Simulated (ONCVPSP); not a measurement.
**Building the ONCV potential for Pd (PBE, scalar-relativistic).**

| Property | Result |
| --- | --- |
| Element | palladium (Pd) |
| Generator | ONCVPSP 4.0.1 |
| Type | optimised norm-conserving Vanderbilt (ONCV) |
| Functional | PBE |
| Relativity | scalar-relativistic |
| Frozen core | [Kr] |
| Valence charge | 10 |
| Reference configuration | 4d8.5 (charge +1.5) |
| Partial waves | s scattering state at 0.05 Ha: rc 1.70 bohr, ncon 4, nbas 7, qcut 3.4 1/bohr, 2 projectors, debl 3.5 Ha; p scattering state at 0.03 Ha: rc 1.90 bohr, ncon 4, nbas 7, qcut 4.4 1/bohr, 2 projectors, debl 2.5 Ha; 4d: rc 1.85 bohr, ncon 4, nbas 9, qcut 8.8 1/bohr, 2 projectors, debl 2.5 Ha |
| Local potential | polynomial inside 1.50 bohr (lpopt 5, dvloc0 3 Ha) |
| Core correction | none |

All-electron outer shells of the reference configuration (PBE, scalar-relativistic, ld1.x):

```tsv
shell	level (eV)	outermost node (bohr)	outermost maximum (bohr)
4d	-20.74	0.45	1.09
```

(1) Does the generator finish with these settings?

Answers

(1) No. ONCVPSP 4.0.1 stopped with "optimize: ERROR ps0norm > uunorm, code will stop": the continuity conditions at rc already need more norm inside rc than the all-electron wave has, so norm conservation cannot be met. It happened in the s channel.

Time and hardware: the ONCVPSP run behind this lasted 0.23 s of wall time on one thread (processor not recorded).
